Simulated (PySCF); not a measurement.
Po²⁺ (polonium, charge +2) across methods

[Xe] 4f14 5d10 6s2 6p2, high-spin 3P determinant. All numbers are calculated (PySCF 2.14, scalar relativity by spin-free X2C-1e, in x2c-TZVPPall (11s7p6d3f, 83 functions)).

```tsv
method	E (hartree)	mean ε 6s α (eV)	mean ε 6s β (eV)	mean ε 6p α (eV)	Σ⟨r²⟩ (bohr²)	⟨S²⟩
wB97M-V	-22195.51	-38.739	-36.426	-25.253	52.51	2.002
LDA	-22183.70	-34.742	-33.579	-21.992	52.37	2.001
PBE	-22196.91	-34.445	-33.074	-21.869	52.46	2.001
r2SCANh	-22196.71	-35.705	-33.570	-22.709	52.34	2.003
PBE0	-22196.60	-36.227	-34.110	-23.097	52.40	2.002
UHF	-22190.61684	-40.512	-35.943	-26.005	52.83	2.007
revPBE	-22197.49	-34.384	-32.930	-21.838	52.42	2.001
r2SCAN	-22196.82	-35.052	-33.142	-22.260	52.34	2.003
```

Spin-orbit coupling is strong in this species (close to jj coupling), so the high-spin LS determinant is a model state, not a physical level.

Timing: 8 timed runs behind this took 1 to 15 s of wall time each (median 4.4 s), on one thread of Arm Neoverse V1. The hosts were shared with other jobs. Work shared with other runs, such as the integrals, isn't counted.
